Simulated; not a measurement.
Results of a calculation; reference values are marked as such.
Species: Mo3+. Configuration: [Kr] 4d3. Code: a radial shooting solver on a logarithmic mesh with Libxc functionals. Model: scalar-relativistic Kohn-Sham, r2SCAN, spin-unpolarised, spherical densities, finite nucleus; meta-GGA in the generalised Kohn-Sham scheme; Fermi nuclear charge, rms radius 4.4091 fm.

Normalised radial functions P(r) = r R(r), r in bohr:

```
   r/bohr * 3p, o 4s, + 4d (the largest magnitude, 1.67, reaches the edge; | marks zero, & curves that meet)
 0.004557                             & o
 0.005221                             & o
 0.005981                             +*o
 0.006798                             +* o
 0.007788                             +* o
 0.008923                             +* o
  0.01014                             +* o
  0.01162                             + *o
  0.01331                             + * o
  0.01525                             +  *o
  0.01733                             +  *o
  0.01986                             +   &
  0.02275                             +  o *
  0.02586                             +  o  *
  0.02963                             +  o   *
  0.03394                             + o     *
  0.03889                             +o       *
   0.0442                             &          *
  0.05063                            o|+          *
  0.05801                           o |+           *
  0.06593                         o   |+            *
  0.07554                        o    |+             *
  0.08654                       o     | +            *
  0.09915                       o     | +           *
   0.1127                       o     |  +        *
   0.1291                        o    |   +    *
   0.1479                         o   |   +*
   0.1681                            o*    +
   0.1926                       *     | o   +
   0.2207                *            |    o+
   0.2528           *                 |      &
   0.2873      *                      |     +  o
   0.3292   *                         |     +   o
   0.3771  *                          |    +  o
   0.4286   *                         |  +  o
   0.4911      *                      |+o
   0.5626          *              o  +|
   0.6446              *     o    +   |
   0.7326                o *   +      |
   0.8394            o       + *      |
   0.9616           o     +       *   |
    1.093            o   +          * |
    1.252              o+            *|
    1.435               + o           *
    1.644                +   o        *
    1.868                  +    o     *
     2.14                    +    o   *
    2.452                      +    o *
    2.787                        +   o*
    3.193                         +   &
    3.658                           + &
    4.191                            +&
    4.763                            +&
    5.457                             &
```

3p: eigenvalue -418.17 eV, 1 radial node at r = 0.167 bohr, <r> = 0.430 bohr, 90 % of the charge inside 0.649 bohr. 4s: eigenvalue -98.131 eV, 3 radial nodes at r = 0.0446, 0.179, 0.512 bohr, <r> = 1.10 bohr, 90 % of the charge inside 1.60 bohr. 4d: eigenvalue -32.644 eV, 1 radial node at r = 0.526 bohr, <r> = 1.60 bohr, 90 % of the charge inside 2.47 bohr.

The calculation behind this needed 0.09 s (wall time) on one thread (processor not recorded).
